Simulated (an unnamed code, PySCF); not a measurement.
Pulling on the Ge1–Cl2 bond in ClGeH3 (SMILES [Cl][GeH3]) (multiplicity 1 held, fragments rigid). Energies count from the point at 2.175 Å.
Geometry at that point (charge 0, multiplicity 1):
```
atom    x (Å)    y (Å)    z (Å)
----  -------  -------  -------
Ge    -0.6844   0.0316   0.0036
Cl     1.4882  -0.0688  -0.0077
H     -1.0696   1.4667  -0.3737
H     -1.1432  -0.3267   1.4217
H     -1.1862  -0.9829  -1.0303
```

Restricted levels (R-, RO-) in cc, def2 and unpolarised 6-31G sets keep to the state of the molecule at rest. Unrestricted levels (U-) break spin symmetry where that is lower. Left out are points that failed, MP2 points that dive below the minimum, coupled-cluster points behind a jump of the amplitudes or a sharp parting from full CI or MRCI, small-basis points behind a change of solution, and semi-empirical points at long bonds. Of the coupled-cluster curves, these end over 12 kcal/mol above U-CCSD(T), on another limit or by the restricted method's failure: R-CCSD/def2-TZVPP. Curves can end on different states.

Frozen-core correlation. Filled d and f shells under p-block atoms count as core. Rows in LANL2DZ carry no dispersion term and start afresh at each structure. LANL2DZ brings its own core potentials from Na on.

Codes used: unnamed code (Gaussian orbitals); PySCF for LANL2DZ rows. Values without a source in brackets are computed.

Energies in kcal/mol.

```json
[
 {"R (Å)": "1.740", "U-HF/LANL2DZ": "84.8", "R-HF/def2-TZVPP": "70.0", "R-wB97X-V/def2-TZVPP": "65.4", "R-CCSD/def2-TZVPP": "69.6", "U-CCSD/def2-TZVPP": "69.6"},
 {"R (Å)": "1.957", "U-HF/LANL2DZ": "18.8", "R-HF/def2-TZVPP": "11.5", "R-wB97X-V/def2-TZVPP": "10.1", "R-CCSD/def2-TZVPP": "11.6", "U-CCSD/def2-TZVPP": "11.6"},
 {"R (Å)": "2.175", "U-HF/LANL2DZ": "0.0", "R-HF/def2-TZVPP": "0.0", "R-wB97X-V/def2-TZVPP": "0.0", "R-CCSD/def2-TZVPP": "0.0", "U-CCSD/def2-TZVPP": "0.0"},
 {"R (Å)": "2.392", "U-HF/LANL2DZ": "2.4", "R-HF/def2-TZVPP": "7.8", "R-wB97X-V/def2-TZVPP": "8.2", "R-CCSD/def2-TZVPP": "7.4", "U-CCSD/def2-TZVPP": "7.4"},
 {"R (Å)": "2.610", "U-HF/LANL2DZ": "13.7", "R-HF/def2-TZVPP": "22.5", "R-wB97X-V/def2-TZVPP": "22.9", "R-CCSD/def2-TZVPP": "21.8", "U-CCSD/def2-TZVPP": "21.8"},
 {"R (Å)": "2.936", "U-HF/LANL2DZ": "35.5", "R-HF/def2-TZVPP": "46.9", "R-wB97X-V/def2-TZVPP": "46.9", "R-CCSD/def2-TZVPP": "45.4", "U-CCSD/def2-TZVPP": "45.4"},
 {"R (Å)": "3.262", "U-HF/LANL2DZ": "49.5", "R-HF/def2-TZVPP": "68.8", "R-wB97X-V/def2-TZVPP": "68.3", "R-CCSD/def2-TZVPP": "66.2", "U-CCSD/def2-TZVPP": "67.0"},
 {"R (Å)": "3.806", "U-HF/LANL2DZ": "57.3", "R-HF/def2-TZVPP": "97.3", "R-wB97X-V/def2-TZVPP": "96.0", "R-CCSD/def2-TZVPP": "91.6", "U-CCSD/def2-TZVPP": "87.7"},
 {"R (Å)": "4.350", "U-HF/LANL2DZ": "59.0", "R-HF/def2-TZVPP": "117.5", "R-wB97X-V/def2-TZVPP": "115.2", "R-CCSD/def2-TZVPP": "106.8", "U-CCSD/def2-TZVPP": "93.0"},
 {"R (Å)": "5.002", "U-HF/LANL2DZ": "59.4", "R-HF/def2-TZVPP": "134.1", "R-wB97X-V/def2-TZVPP": "130.5", "R-CCSD/def2-TZVPP": "115.4", "U-CCSD/def2-TZVPP": "94.2"},
 {"R (Å)": "5.872", "U-HF/LANL2DZ": "left out", "R-HF/def2-TZVPP": "147.6", "R-wB97X-V/def2-TZVPP": "142.5", "R-CCSD/def2-TZVPP": "119.1", "U-CCSD/def2-TZVPP": "94.5"},
 {"R (Å)": "6.960", "U-HF/LANL2DZ": "left out", "R-HF/def2-TZVPP": "156.9", "R-wB97X-V/def2-TZVPP": "150.6", "R-CCSD/def2-TZVPP": "120.2", "U-CCSD/def2-TZVPP": "94.5"}
]
```

Doubts at one or more of the structures used: a spin-contaminated determinant (U-HF/LANL2DZ, U-CCSD/def2-TZVPP); a restricted determinant that unrestricted orbitals would lower (R-HF/def2-TZVPP, R-wB97X-V/def2-TZVPP, R-CCSD/def2-TZVPP); T1 above 0.05 (R-CCSD/def2-TZVPP, U-CCSD/def2-TZVPP); other coupled-cluster roots lie near (R-CCSD/def2-TZVPP).

The unnamed code is a quantum-chemistry and plane-wave program.
